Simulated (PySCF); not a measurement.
Isomers of C2H4N2. Gas-phase values, no solvent. One relaxed conformer stands for each flexible species; it need not be the lowest. Strings in code marks are SMILES.

The LUMO from two functionals at the same geometries (r2SCAN-D4/def2-TZVP), both in PySCF: PBE-D3(BJ)/def2-TZVP and r2SCAN-D4/def2-TZVP. 

```
species                                   PBE-D3(BJ)/def2-TZVP (eV)  r2SCAN-D4/def2-TZVP (eV)
----------------------------------------  -------------------------  ------------------------
`CNC#N`                                                       -0.58                     -0.06
`[H]/N=C\C=N/[H]` (N–C–C–N torsion 180°)                      -3.14                     -3.03
`CN=C=N`                                                      -0.38                     -0.03
`C(=CN)=N`                                                    -1.48                     -1.23
`N(/[H])=C/N=C` (C–N–C–N torsion 67°)                         -2.45                     -2.25
```

Over these rows, drawn at random from the members with no instability flagged (it was tested for open shells, ions and some series alone), PBE minus r2SCAN-D4: mean -0.29 eV, from -0.52 eV to -0.12 eV.
